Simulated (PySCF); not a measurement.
C3H9ClSi (SMILES CC[SiH](C)Cl), singlet, geometry from GFN2-xTB; M062X/6-31G, IEF-PCM(acetonitrile) in PySCF.

Here is a job for PySCF.
```python
from pyscf import gto, scf, dft, solvent

mol = gto.Mole()
mol.atom = '''
    Si    0.188052    0.149389    0.410762
    C     1.310089   -1.372676    0.595655
    Cl    1.088175    1.471623   -0.842777
    C    -1.496834   -0.325107   -0.343484
    C    -2.289700   -1.305783    0.515501
    H     0.009642    0.823547    1.700761
    H     0.898226   -2.082619    1.306180
    H     2.298344   -1.091648    0.948562
    H     1.437907   -1.890028   -0.352144
    H    -2.096292    0.574881   -0.495047
    H    -1.350819   -0.762268   -1.334086
    H    -3.249307   -1.533044    0.054887
    H    -2.476613   -0.888529    1.501998
    H    -1.744117   -2.237942    0.639408
'''
mol.basis = '6-31g'
mol.charge = 0
mol.spin = 0
mol.verbose = 4
mol.build()

mf = dft.RKS(mol)
mf.xc = 'm062x'
mf = mf.PCM()
mf.with_solvent.method = 'IEF-PCM'
mf.with_solvent.eps = 35.688
mf.with_solvent.lebedev_order = 41
mf.kernel()
```

What the program printed (banner, timings and long lists left out):

```
PySCF version 2.14.0

[INPUT] verbose = 4
[INPUT] num. atoms = 14
[INPUT] num. electrons = 58
[INPUT] charge = 0
[INPUT] spin (= nelec alpha-beta = 2S) = 0
[INPUT] symmetry False subgroup None
[INPUT] Mole.unit = angstrom
[INPUT] Symbol           X                Y                Z      unit          X                Y                Z       unit  Magmom
[...]
nuclear repulsion = 291.410900205872
number of shells = 47
number of NR pGTOs = 194
number of NR cGTOs = 71
basis = 6-31g
ecp = {}

******** <class 'pyscf.solvent._attach_solvent.PCMRKS'> ********
method = PCMRKS
initial guess = minao
damping factor = 0
level_shift factor = 0
DIIS = <class 'pyscf.scf.diis.CDIIS'>
diis_start_cycle = 1
diis_space = 8
diis_damp = 0
SCF conv_tol = 1e-09
SCF conv_tol_grad = None
SCF max_cycles = 50
direct_scf = True
direct_scf_tol = 1e-13
XC library pyscf.dft.libxc version 7.1.2
    S. Lehtola, C. Steigemann, M. J. T. Oliveira, and M. A. L. Marques,  SoftwareX 7, 1–5 (2018)
XC functionals = m062x
    Y. Zhao and D. G. Truhlar,  Theor. Chem. Acc. 120, 215 (2008)
    Y. Zhao and D. G. Truhlar,  Theor. Chem. Acc. 120, 215 (2008)
radial grids:
    Treutler-Ahlrichs [JCP 102, 346 (1995); DOI:10.1063/1.469408] (M4) radial grids

becke partition: Becke, JCP 88, 2547 (1988); DOI:10.1063/1.454033
pruning grids: <function nwchem_prune>
grids dens level: 3
symmetrized grids: False
atomic radii adjust function: <function treutler_atomic_radii_adjust>
small_rho_cutoff = 0
******** <class 'pyscf.solvent.pcm.PCM'> (In testing) ********

WARN: PCM is an experimental feature. It is still in testing.
Features and APIs may be changed in the future.

lebedev_order = 41 (590 grids per sphere)
eps = 35.688
frozen = False
Set gradient conv threshold to 3.16228e-05
Initial guess from minao.
tot grids = 168688
PCM E_diel = -0.000356691360354083
Solvent Energy = -0.000356691360354083
init E= -869.686863010958
[...]
PCM E_diel = -0.00785011846315792
Solvent Energy = -0.00785011846315792
cycle= 1 E= -869.230964271708  delta_E= 0.456  |g|= 0.349  |ddm|= 3.05
[...]
PCM E_diel = -0.00518756905248309
Solvent Energy = -0.00518756905248309
cycle= 2 E= -869.251629218888  delta_E= -0.0207  |g|= 0.255  |ddm|= 0.748
[...]
PCM E_diel = -0.00578498771156324
Solvent Energy = -0.00578498771156324
cycle= 3 E= -869.270102820631  delta_E= -0.0185  |g|= 0.026  |ddm|= 0.291
[...]
PCM E_diel = -0.00596272421456823
Solvent Energy = -0.00596272421456823
cycle= 4 E= -869.270263164342  delta_E= -0.00016  |g|= 0.0113  |ddm|= 0.0433
[...]
PCM E_diel = -0.00587061906336157
Solvent Energy = -0.00587061906336157
cycle= 5 E= -869.270303565484  delta_E= -4.04e-05  |g|= 0.00123  |ddm|= 0.0169
[...]
PCM E_diel = -0.00588010216582752
Solvent Energy = -0.00588010216582752
cycle= 6 E= -869.270304091573  delta_E= -5.26e-07  |g|= 0.000373  |ddm|= 0.0027
[...]
PCM E_diel = -0.00588037411100182
Solvent Energy = -0.00588037411100182
cycle= 7 E= -869.270304136611  delta_E= -4.5e-08  |g|= 0.000103  |ddm|= 0.00069
[...]
PCM E_diel = -0.00588031541722074
Solvent Energy = -0.00588031541722074
cycle= 8 E= -869.270304139596  delta_E= -2.98e-09  |g|= 2.2e-05  |ddm|= 0.000145
[...]
PCM E_diel = -0.00588039149744525
Solvent Energy = -0.00588039149744525
cycle= 9 E= -869.270304139766  delta_E= -1.7e-10  |g|= 4.45e-06  |ddm|= 4.86e-05
[...]
PCM E_diel = -0.0058804056122945
Solvent Energy = -0.0058804056122945
Extra cycle  E= -869.270304139775  delta_E= -8.41e-12  |g|= 3.92e-06  |ddm|= 1e-05
converged SCF energy = -869.270304139775
```
